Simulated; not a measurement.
All-electron atom: the samarium ion Sm41+ in [Ar] 3d3 (the NIST ground configuration). Calculated with a radial shooting solver on a logarithmic mesh with Libxc functionals: scalar-relativistic Kohn-Sham, SCAN, spin-polarised, spherical densities, finite nucleus; open shells are filled with parallel spins first (spin-orbit coupling, left out, can overturn this in heavy ions); meta-GGA in the generalised Kohn-Sham scheme; Fermi nuclear charge, rms radius 5.0819 fm.

Normalised radial functions P(r) = r R(r), r in bohr:

| r | 3s down | 3p down |
|---|---|---|
| 0.00186 | 0.3534 | 0.0154 |
| 0.002645 | 0.4579 | 0.0281 |
| 0.003791 | 0.5815 | 0.0520 |
| 0.00539 | 0.7071 | 0.0942 |
| 0.007726 | 0.8123 | 0.1702 |
| 0.01107 | 0.8414 | 0.2997 |
| 0.01575 | 0.7193 | 0.5003 |
| 0.02257 | 0.3543 | 0.7914 |
| 0.03209 | -0.2639 | 1.1224 |
| 0.046 | -1.0014 | 1.3579 |
| 0.06541 | -1.3781 | 1.2024 |
| 0.09375 | -0.8156 | 0.3472 |
| 0.1333 | 0.7132 | -1.0566 |
| 0.1911 | 2.1574 | -2.1862 |
| 0.2717 | 2.1151 | -2.0360 |
| 0.3894 | 0.9572 | -0.9486 |
| 0.5537 | 0.1807 | -0.1950 |
| 0.7936 | 0.0097 | -0.0121 |
| 1.128 | 0.0001 | -0.0002 |

3s down: eigenvalue -3614.0 eV, 2 radial nodes at r = 0.0280, 0.115 bohr, <r> = 0.240 bohr, 90 % of the charge inside 0.349 bohr. 3p down: eigenvalue -3357.0 eV, 1 radial node at r = 0.103 bohr, <r> = 0.235 bohr, 90 % of the charge inside 0.349 bohr.

Empty levels of this run are not shown, since the potential may be unsettled where no density lies.

The calculation behind this took 0.11 s on one thread (processor not recorded).
